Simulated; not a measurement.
The numbers below are computed, except where a source is named.
All-electron atom: Mo4+ in [Ar] 3d10 4s1 4p6 4d3 (not the ground configuration). Level of theory: scalar-relativistic Kohn-Sham, PBEsol, spin-polarised, spherical densities, finite nucleus; open shells are filled with parallel spins first (spin-orbit coupling, left out, can overturn this in heavy ions); Fermi nuclear charge, rms radius 4.4091 fm (a radial shooting solver on a logarithmic mesh with Libxc functionals).

Normalised radial functions P(r) = r R(r), r in bohr:

```
   r/bohr * 4d up (the largest magnitude, 0.89, reaches the edge; | marks zero)
 0.003444                             *
 0.005138                             *
 0.007665                             *
  0.01134                             *
  0.01692                             *
  0.02525                             *
  0.03736                             |*
  0.05574                             |*
  0.08315                             |  *
   0.1231                             |      *
   0.1836                             |          *
   0.2739                             |            *
   0.4053                             |       *
   0.6046                       *     |
    0.902       *                     |
    1.335  *                          |
    1.991           *                 |
    2.971                       *     |
    4.397                            *|
```

4d up: eigenvalue -49.303 eV, 1 radial node at r = 0.523 bohr, <r> = 1.48 bohr, 90 % of the charge inside 2.24 bohr.

Cost: the run behind this took 0.17 s of wall time on one thread (processor not recorded).
